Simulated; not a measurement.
Isolated molecules relaxed with PBE0-D4/def2-TZVP; ΔE leaves out vibrations. CCSD(T)/CBS adds triple-zeta CCSD(T) − MP2 to the extrapolated MP2 energy (def2 sets, frozen cores). This one scheme is used for every species. DFT in def2-TZVPP. For Ge outer-core shells are correlated without core-valence functions, which leaves a few kJ/mol of doubt a bond. Scalar relativity is left out up to krypton. One conformer a species, not always the lowest.

Consider the formal exchange of groups at a Ge–Si bond: `[SiH3][GeH2][SiH2][GeH2][SiH3]` + `BC` → `B[CH2][GeH2][SiH3]` + `[SiH3][GeH2][SiH3]`.

Is it downhill or uphill in electronic energy at CCSD(T)/CBS, and by how much? (An estimate is asked.)

The program gave: Uphill: ΔE = +6.4 kcal/mol.

What do these levels give: PBE-D4, PBE0, HF/def2-TZVPP, MP2/def2-QZVPP, HF/CBS(def2), MP2/CBS(def2)? (An estimate is asked.)

The calculation gave: PBE-D4 7.5, PBE0 6.7, HF/def2-TZVPP 6.9, MP2/def2-QZVPP 5.5, HF/CBS(def2) 6.7, MP2/CBS(def2) 5.9 kcal/mol.

Largest T1 diagnostic among the species: 0.012.

The D4 term adds +1.6 kcal/mol with B3LYP and +1.1 kcal/mol with PBE0; it sums over pairs of atoms, weighted by their polarisabilities, and B3LYP, whose exchange is more repulsive, gets the larger term. In def2-TZVPP, CCSD(T) changes the Hartree–Fock value by −1.2 kcal/mol (the triples alone add −0.3 kcal/mol) and MP2 changes it by −1.7 kcal/mol.

B3LYP here is the variant with VWN-RPA as its local correlation; programs differ in this.

Wall-clock times of runs on species here (7 to 17 atoms): PBE-D4/def2-TZVPP single point (4 runs), 1.5 to 3.5 s each on 2 to 4 threads, plus one NVIDIA H100 GPU for one of the runs; PBE0-D4/def2-TZVP vibrational analysis (2 runs), 38 s to 2.2 min each on 2 to 4 threads. The processor was Arm Neoverse V1 (where recorded). Some hosts and some GPUs were shared, so the times are rough. The program was a development build.
